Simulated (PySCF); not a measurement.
Isomers of C2H4OS. Gas-phase values, no solvent. One relaxed conformer stands for each flexible species; it need not be the lowest. Strings in code marks are SMILES.

Computed with r2SCAN-D4/def2-TZVP run with PySCF. 

```csv
species,HOMO (eV),S1 oscillator strength
"`O/C=C/S` (H–O–C–C torsion -180°, C–C–S–H torsion 0°)",-4.88,0.000
"`O/C=C\S` (H–O–C–C torsion 0°, C–C–S–H torsion -99°)",…,0.011
`C1OCS1`,-5.59,0.000
`COC=S` (C–O–C–S torsion 0°),…,0.000
```

Question: Complete the blanks.

Answer: 
- `O/C=C\S` (H–O–C–C torsion 0°, C–C–S–H torsion -99°), HOMO (eV): -6.02
- `COC=S` (C–O–C–S torsion 0°), HOMO (eV): -5.77
